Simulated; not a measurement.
Results at the PBE0-D4/def2-TZVP geometry: HOMO–LUMO gap (ωB97M-V/def2-TZVPP) 10.71 eV; size of the dipole moment (B3LYP/def2-TZVPP) 0.64 D; HOMO energy (B3LYP/def2-TZVPP) -6.01 eV.

Each molecule was computed in one conformer, which needn't be the lowest.

(1) Which molecule gave them?
A. `C=CC[N]([GeH3])CC=C`
B. `[SiH3]N[SiH2]Cl`
C. `C=CCN[SiH3]`
D. `C[SiH2][N]([GeH3])[SiH](C)C`

Results:

(1) A. The others give `C=CCN[SiH3]`: 11.04, 0.97, -6.62; `C[SiH2][N]([GeH3])[SiH](C)C`: 11.33, 0.84, -6.86; `[SiH3]N[SiH2]Cl`: 11.82, 1.80, -7.79.

B3LYP here is the variant with VWN-RPA as its local correlation; programs differ in this.

Wall-clock times of runs on species here: PBE0-D4/def2-TZVP vibrational analysis (2 runs), 1.9 to 4.2 min each. They ran on 2 to 4 threads (processor not recorded). Development build of the program.
